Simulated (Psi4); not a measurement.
Someone meant to run Psi4 with CCSD/STO-3G on C2H10Al2O2, singlet, at a GFN2-xTB geometry (such geometries of metal compounds can be far from the true shape).

Psi4 was given this input:
```
memory 2 GB

molecule mol {
0 1
Al    1.35190151   -0.25392784   -0.03063847
Al   -1.35190151    0.25392784    0.03063847
O     0.22572182    1.19536812    0.05275813
C     0.48928968    2.57965935    0.20967542
H     0.91410517    2.63998539    0.44895813
H     0.55802806    3.06333856   -0.76596406
H    -0.31761012    3.04259541    0.78109662
H     2.08651786   -0.40790565    1.31800846
H     2.03257327   -0.36578378   -1.41136041
O    -0.22572182   -1.19536812   -0.05275813
C    -0.48928968   -2.57965935   -0.20967542
H    -1.43332411   -2.71371721   -0.74141478
H     0.31761012   -3.04259541   -0.78109662
H    -0.55802806   -3.06333856    0.76596406
H    -2.03257327    0.36578378    1.41136041
H    -2.08651786    0.40790565   -1.31800846
}

set basis sto-3g
set reference rhf

energy('ccsd')
print_variables()
```

It wrote (shortened):

```
   => Loading Basis Set <=

    Name: STO-3G
    Role: ORBITAL
    Keyword: BASIS

         ---------------------------------------------------------
                                   SCF
               by Justin Turney, Rob Parrish, Andy Simmonett
                          and Daniel G. A. Smith
                              RHF Reference
         ---------------------------------------------------------

  ==> Geometry <==

    Molecular point group: c1
    Full point group: C1

    Geometry (in Angstrom), charge = 0, multiplicity = 1:

       Center              X                  Y                   Z               Mass
    ------------   -----------------  -----------------  -----------------  -----------------
         AL           1.356261060134    -0.253308760955    -0.028182898122    26.981538530000
         AL          -1.347541959866     0.254546919045     0.033094041878    26.981538530000
         O            0.230081370134     1.195987199045     0.055213701878    15.994914619570
         C            0.493649230134     2.580278429045     0.212130991878    12.000000000000
         H            0.918464720134     2.640604469045     0.451413701878     1.007825032230
         H            0.562387610134     3.063957639045    -0.763508488122     1.007825032230
         H           -0.313250569866     3.043214489045     0.783552191878     1.007825032230
         H            2.090877410134    -0.407286570955     1.320464031878     1.007825032230
         H            2.036932820134    -0.365164700955    -1.408904838122     1.007825032230
         O           -0.221362269866    -1.194749040955    -0.050302558122    15.994914619570
         C           -0.484930129866    -2.579040270955    -0.207219848122    12.000000000000
         H           -1.428964559866    -2.713098130955    -0.738959208122     1.007825032230
         H            0.321969670134    -3.041976330955    -0.778641048122     1.007825032230
         H           -0.553668509866    -3.062719480955     0.768419631878     1.007825032230
         H           -2.028213719866     0.366402859045     1.413815981878     1.007825032230
         H           -2.082158309866     0.408524729045    -1.315552888122     1.007825032230

  Running in c1 symmetry.

  Rotational constants: A =      0.12686  B =      0.06067  C =      0.04325 [cm^-1]
  Rotational constants: A =   3803.02087  B =   1818.95946  C =   1296.59291 [MHz]
  Nuclear repulsion =  393.216374588815654

  Charge       = 0
[...]
  @RHF Final Energy:  -705.45011309194615
    Total Energy =                       -705.4501130919461502
[...]
     9        -0.308402371851363    5.134e-06    0.005981    0.025226    0.025226    0.130098
    10        -0.308402283964811    1.815e-06    0.005981    0.025226    0.025226    0.130098
    11        -0.308402298788260    6.822e-07    0.005981    0.025226    0.025226    0.130098
    12        -0.308402286443172    2.153e-07    0.005981    0.025226    0.025226    0.130098
    13        -0.308402290120521    7.325e-08    0.005981    0.025226    0.025226    0.130098

    Iterations converged.

    Largest TIA Amplitudes:
             27   3        -0.0194210078
             25  12        -0.0144146681
             24   2         0.0130139994
             29  11        -0.0098392357
             28   8         0.0091599721
             26   4         0.0089495624
             28   5         0.0083259933
             26   0         0.0079179600
             27   9         0.0073669916
             24  11         0.0072839555

    Largest TIjAb Amplitudes:
     22  22   8   8        -0.0463462544
     19  19   5   5        -0.0355999249
     30  30   2   2        -0.0337036993
     30  31   2   4        -0.0285239109
     31  30   4   2        -0.0285239109
     31  31   2   2        -0.0281328283
     30  30   4   4        -0.0280641077
     30  31   4   2        -0.0278003366
     31  30   2   4        -0.0278003366
     26  26   4   4        -0.0266472465

    SCF energy       (wfn)                    = -705.450113091946150
    Reference energy (file100)                = -705.450113091943422

    Opposite-spin MP2 correlation energy      =   -0.209606487842741
    Same-spin MP2 correlation energy          =   -0.032517139933075
    Singles MP2 correlation energy            =   -0.000000000000000
    MP2 correlation energy                    =   -0.242123627775816
      * MP2 total energy                      = -705.692236719719290

    Opposite-spin CCSD correlation energy     =   -0.277594372991344
    Same-spin CCSD correlation energy         =   -0.030807917129177
    Singles CCSD correlation energy           =    0.000000000000000
    CCSD correlation energy                   =   -0.308402290120521
      * CCSD total energy                     = -705.758515382063933

  Variable Map:
  ----------------------------------------------------------------------------
[...]
  Array Variable Map:
  ----------------------------------------------------------------------------
[...]
[...]
```

Problem. Why isn't this the intended calculation, and what should change?

Solution. Atom 5 was placed far too close to atom 4. The run ends without an error, but with the wrong result: -705.75852 Eh against -706.88540 Eh for the correct input (707.1 kcal/mol). Signs: nuclear repulsion 393.22 Eh in place of 388.49 Eh. Mend: move it back to a bonding distance.
```diff
 0 1
-Al    1.35190151   -0.25392784   -0.03063847
-Al   -1.35190151    0.25392784    0.03063847
-O     0.22572182    1.19536812    0.05275813
-C     0.48928968    2.57965935    0.20967542
-H     0.91410517    2.63998539    0.44895813
-H     0.55802806    3.06333856   -0.76596406
-H    -0.31761012    3.04259541    0.78109662
-H     2.08651786   -0.40790565    1.31800846
-H     2.03257327   -0.36578378   -1.41136041
-O    -0.22572182   -1.19536812   -0.05275813
-C    -0.48928968   -2.57965935   -0.20967542
-H    -1.43332411   -2.71371721   -0.74141478
-H     0.31761012   -3.04259541   -0.78109662
-H    -0.55802806   -3.06333856    0.76596406
-H    -2.03257327    0.36578378    1.41136041
-H    -2.08651786    0.40790565   -1.31800846
+  Al    1.351902   -0.253928   -0.030638
+  Al   -1.351902    0.253928    0.030638
+  O     0.225722    1.195368    0.052758
+  C     0.489290    2.579659    0.209675
+  H     1.433324    2.713717    0.741415
+  H     0.558028    3.063339   -0.765964
+  H    -0.317610    3.042595    0.781097
+  H     2.086518   -0.407906    1.318008
+  H     2.032573   -0.365784   -1.411360
+  O    -0.225722   -1.195368   -0.052758
+  C    -0.489290   -2.579659   -0.209675
+  H    -1.433324   -2.713717   -0.741415
+  H     0.317610   -3.042595   -0.781097
+  H    -0.558028   -3.063339    0.765964
+  H    -2.032573    0.365784    1.411360
+  H    -2.086518    0.407906   -1.318008
 }
```
